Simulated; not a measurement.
One composition, many first guesses: [C4H11Ge]+. Multiplicity 1 throughout.

Atoms are numbered as in this geometry, which each start damages in one way:

```xyz
16

C     -1.0484     1.4046     0.0693
C     -0.6283     0.0060    -0.0641
C     -1.1350    -0.9741     0.9063
C      0.2378    -0.3864    -1.0893
Ge     2.1344    -0.1412    -0.1697
H     -2.0694     1.4948    -0.3110
H     -0.4286     2.0839    -0.5140
H     -1.0852     1.7246     1.1102
H     -0.4880    -1.8468     0.9891
H     -2.1021    -1.3390     0.5471
H     -1.3106    -0.5353     1.8870
H      0.2400    -1.4445    -1.3454
H      0.3000     0.2747    -1.9513
H      2.1768    -1.1894     0.8960
H      3.0416    -0.3858    -1.3325
H      2.1648     1.2538     0.3724
```
Charge +1, spin multiplicity 1.

The numbers are results of PBE0/def2-TZVP, restricted as run, not measurements.

|  | start | first stationary point | final structure | point group | ΔE (kcal/mol) |
|---|---|---|---|---|---|
| A | all coordinates scaled by 1.25 | minimum | same bonds | Cs | 0.0 |
| B | positions of C1 and Ge5 exchanged | minimum | CC[C+](C)[GeH3] | C1 | 26.2 |
| C | bond Ge5-H15 stretched by 0.5 A | minimum | same bonds | Cs | 0.0 |
| D | all coordinates scaled by 0.88 | minimum | same bonds | Cs | 0.0 |
| E | positions of C4 and Ge5 exchanged | not proven a minimum | [CH3][GeH2][C+](C)C | C1 | 17.8 |
| F | bond C1-C2 stretched by 0.5 A | minimum | same bonds | Cs | 0.0 |

ΔE is the electronic energy of the final structure above the lowest one found. Bonds are judged by distance (1.2 times the sum of covalent radii, 1.32 for bridging hydrogen, 1.5 where pieces are held stiffly; atoms across a flat four-ring of two O, N, S or halogen bridges, and doubly bridged s-block atoms, are not joined). An optimiser finds the nearest stationary point, so a lower structure may exist.
